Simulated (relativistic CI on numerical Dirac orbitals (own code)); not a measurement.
**Sensitivity of the levels of Mt⁹²⁺ to α and to the nuclear radius**

Computed by Dirac-Coulomb-Breit CI, separate exchange-only KLI orbitals for each configuration, derivatives by finite differences, unscaled Slater integrals, QED left out (own radial code, finite nucleus).

Configurations in the expansion (outside the closed core [Ne]): 3s²3p⁵, 3s²3p⁴3d, 3s3p⁶, 3s3p⁵3d, 3s3p⁴3d², 3p⁶3d, 3p⁵3d², 3p⁴3d³. Double excitations out of closed p, d and f shells are left out; levels of such configurations are missing from the list, as are those of other unlisted configurations, and high levels can miss mixing partners.

With x = (α/α₀)² − 1 an excitation energy changes as ω = ω₀ + qx; K = 2q/ω₀ is the relative enhancement. Terms are leading LS components, so labels can repeat. The field-shift factor is F = δν/δ⟨r²⟩ for the transition from the lowest level.

Lowest level 3s²3p⁵ ²P°3/2.

```tsv
Level	ω₀ (cm⁻¹)	q (cm⁻¹)	F (GHz/fm²)
3s²3p⁴3d ²D3/2	3178526	426900	551
3s²3p⁴3d ⁴D5/2	3269806	417900	564
3s²3p⁴3d ²F7/2	3278271	387900	572
3s²3p⁴3d ⁴P1/2	3283240	433400	515
3s²3p⁴3d ²D3/2	3578120	440700	602
3s²3p⁴3d ²F7/2	6972648	4.392e+06	1410
3s²3p⁴3d ⁴F9/2	6989971	4.377e+06	1440
3s²3p⁴3d ²P1/2	7132985	4.438e+06	1250
3s²3p⁴3d ²D5/2	7396350	4.435e+06	1440
3s²3p⁴3d ²P3/2	7494584	4.447e+06	1440
3s²3p⁴3d ²D5/2	7552959	4.449e+06	1390
3s²3p⁵ ²P°1/2	20352458	3.463e+07	-52900
3s3p⁶ ²S1/2	23241144	3.514e+07	-134000
```

At this charge energies of transitions that change n are usually good to better than 1 %, and those within a shell (Δn = 0) to a few per cent.

Which transition from the lowest level has the largest |K|?

3s²3p⁵ ²P°1/2 at 20352458 cm⁻¹, K = 3.4.
